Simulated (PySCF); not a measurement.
Bk(83+): ionisation energy

Bk(83+) [Ne] 3s2 3p2 (3P) → Bk(84+) [Ne] 3s2 3p1 (2P), as a difference of total energies. Calculation: PySCF 2.14, in an even-tempered Gaussian basis (16 s from 31 bohr⁻², ratio 2.5; 13 p from 40 bohr⁻², ratio 2.5; 4 d from 150 bohr⁻², ratio 2.7; 4 f from 230 bohr⁻², ratio 2.7); the spin-free X2C one-electron Hamiltonian (Gaussian nucleus). Correlated levels: outer shells: 1s2 frozen; virtual orbitals above 40 to 60 times the deepest correlated orbital energy dropped. The calculations carry no spin-orbit coupling.

```tsv
method	ionisation energy (eV)
UHF	12144.5
LDA	12144.2
PBE	12146.7
PBE0	12146.5
r2SCAN	12147.8
B3LYP	12147.5
M06-L	12145.3
MP2 (outer shells)	12145.4
SCS-MP2 (outer shells)	12145.2
```

Spin-orbit coupling is strong in these open shells (close to jj coupling). The scalar numbers leave it out and a first-order estimate fails, so it can dominate the gap to the real levels.

Breit and QED terms and the two-electron picture change are absent.

For comparison: 13090 ± 190 eV (theoretical estimate listed by NIST; NIST Atomic Spectra Database, ionization energies).
